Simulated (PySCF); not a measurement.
This PySCF input asks for the NMR shieldings of SMILES O=C[CH2][GeH2][SiH2][SiH2][SiH3], C$_{2}$H$_{12}$GeOSi$_{3}$; the geometry comes from GFN2-xTB.

```python
import basis_set_exchange as bse
import numpy as np
from pyscf import gto, dft
from pyscf.prop import nmr

atoms = """
O     0.968498   -0.819779   -1.214306
C     1.715508    0.132973   -1.078143
C     1.360206    1.384626   -0.448190
Ge    1.269584    0.834691    1.524738
Si   -0.183781   -1.038955    1.725722
Si   -1.404127   -1.588919   -0.186092
Si   -2.106505    0.159648   -1.528024
H     2.778108    0.026299   -1.366033
H     0.354125    1.708445   -0.699768
H     2.083924    2.175096   -0.615929
H     0.998076    2.203792    2.146852
H     2.751062    0.682964    1.866789
H    -1.015291   -0.656723    2.879190
H     0.712065   -2.067720    2.273314
H    -2.621617   -2.220077    0.392132
H    -0.782573   -2.713039   -0.884284
H    -1.232704    0.470244   -2.659516
H    -3.441311   -0.067593   -2.086911
H    -2.213050    1.403279   -0.743204
"""
names = dict.fromkeys(["O", "C", "Ge", "Si", "H"], "pcSseg-1")
basis = {el: gto.basis.parse(bse.get_basis(n, elements=[el], fmt="nwchem")) for el, n in names.items()}
mol = gto.M(atom=atoms, basis=basis, charge=0, verbose=0)
mf = dft.RKS(mol, xc="PBE0")
mf.grids.level = 2
mf.grids.alignment = dft.numint.BLKSIZE   # the property module wants whole blocks of grid points
mf.conv_tol = 1e-9
mf.kernel()

calc = nmr.RKS(mf)   # GIAO
C = mf.mo_coeff
Co = C[:, mf.mo_occ > 0]
resp = mf.gen_response(singlet=True, hermi=2)
def vind(x):   # induced exchange potential for any number of trial vectors
    d = np.einsum("pi,xij,qj->xpq", C, 2 * x.reshape(-1, C.shape[1], Co.shape[1]), Co, optimize=True)
    return np.einsum("xpq,pi,qj->xij", resp(d - d.transpose(0, 2, 1)), C, Co, optimize=True).ravel()
mo1, _ = nmr.rhf.solve_mo1(calc, with_cphf=vind)
sigma = calc.kernel(mo1)
for i, s in enumerate(sigma):   # ppm
    print("%2d %-2s %9.2f" % (i, mol.atom_pure_symbol(i), np.trace(s) / 3))
```

**Question.** What does it print?

**Answer.** 
```
 0 O    -283.09
 1 C     -23.36
 2 C     149.90
 3 Ge   1535.68
 4 Si    471.73
 5 Si    471.17
 6 Si    455.63
 7 H      21.88
 8 H      29.52
 9 H      29.12
10 H      27.20
11 H      27.36
12 H      28.17
13 H      28.18
14 H      27.92
15 H      27.43
16 H      28.35
17 H      28.02
18 H      28.16
```

These numbers come from an equivalent density-fitted implementation of the same equations, which agrees with the script to about 0.01 ppm for H and up to a few tenths of a ppm for heavy atoms, so last digits may differ.

Relativistic effects, spin–orbit coupling among them, are left out; they matter for Ge and for the light atoms bonded to it.

Size and cost of the density-fitted run: 224 basis functions, 100 s wall time on 1 thread of an Arm Neoverse N1, shared host; peak memory 0.96 GiB.
